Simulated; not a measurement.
Charge is removed step by step from the 6d up level of neutral seaborgium, starting from [Rn] 5f14 6d(up 4, down 0) 7s2. Method: scalar-relativistic Kohn-Sham, LDA (Slater exchange, Perdew-Wang correlation), spin-polarised, spherical densities, point nucleus; computed with a radial shooting solver on a logarithmic mesh with Libxc functionals. At the starting occupation the eigenvalue is -4.483 eV. Estimate the energy to remove one whole electron from this level, the eigenvalue at the end, and how far E(n) bends from a straight line.

Answer. Delta-SCF 8.472 eV; final eigenvalue -12.706 eV; the deviation from the straight line is -1.029 eV at 0.5 electron removed, the largest on the grid computed. Slater's transition state (half an electron removed) gives 8.411 eV. Integrating minus the eigenvalue over the occupation (Janak's theorem) gives 8.472 eV. In this scalar-relativistic scheme the density is built from large components alone, so the theorem holds only approximately. The mean slope of the eigenvalue, de/dn, is 8.22 eV per electron. Ionisation energy of Sg in the NIST Atomic Spectra Database: 7.8 eV (semi-empirical).

Beside tabulated values, note that scalar-relativistic runs lack spin-orbit coupling.

Time and hardware: 9 timed runs behind this took 0.38 to 0.4 s of wall time each (median 0.38 s), on one thread (processor not recorded).
